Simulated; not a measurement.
`COB(S)Br` + NH₃ → `NB(S)Br` + CH₃OH  (ligand exchange at a B–O bond)

Computed with an electronic-structure code on PBE0-D4/def2-TZVP structures; ΔE is electronic, products minus reactants. CCSD(T)/CBS adds triple-zeta CCSD(T) − MP2 to the extrapolated MP2 energy (def2 sets, frozen cores). This one scheme is used for every species. Functionals use def2-TZVPP. B3LYP here is the variant with VWN-RPA as its local correlation; programs differ in this. For Br outer-core shells are correlated without core-valence functions, which leaves a few kJ/mol of doubt a bond. Scalar relativity is left out up to krypton. Each species was taken in one conformer, which may not be the lowest.

| level | ΔE (kcal/mol) | difference from CCSD(T)/CBS |
| --- | --- | --- |
| PBE-D4 | 3.5 | -0.8 |
| ωB97X-V | 3.7 | -0.6 |
| B2PLYP | 3.9 | -0.4 |
| r2SCAN | 4.0 | -0.3 |
| B3LYP | 3.2 | -1.1 |
| MP2/def2-TZVPP | 4.5 | 0.2 |
| SCS-MP2/def2-TZVPP | 4.3 | 0.0 |
| HF/def2-QZVPP | 3.1 | -1.2 |
| MP2/def2-QZVPP | 4.4 | 0.1 |
| MP2/CBS(def2) | 4.2 | -0.1 |
| CCSD(T)/CBS | 4.3 | 0 |

Largest T1 diagnostic among the species: 0.011.

The D4 term adds +0.9 kcal/mol with B3LYP and +0.5 kcal/mol with PBE0; it sums over pairs of atoms, weighted by their polarisabilities, and B3LYP, whose exchange is more repulsive, gets the larger term. In def2-TZVPP, CCSD(T) changes the Hartree–Fock value by +1.5 kcal/mol (the triples alone add +0.5 kcal/mol) and MP2 changes it by +1.5 kcal/mol.

CCSD(T)/CBS has its own doubt, a few kJ/mol and more with outer-core shells, so smaller differences from it don't rank the levels.

Wall-clock times of runs on species here (4 to 9 atoms): PBE-D4/def2-TZVPP single point (4 runs), 1.1 to 4.3 s each; wB97X-V/def2-TZVPP single point (4 runs), 1.9 to 11 s each; PBE0-D4/def2-TZVP relaxation (4 runs), 2.4 to 39 s each; PBE0-D4/def2-TZVP vibrational analysis (3 runs), 7.5 s to 3 min each. They ran on 2 to 4 threads of AMD EPYC 7R13 (where recorded). Some hosts were shared with other jobs. The program was a development build.
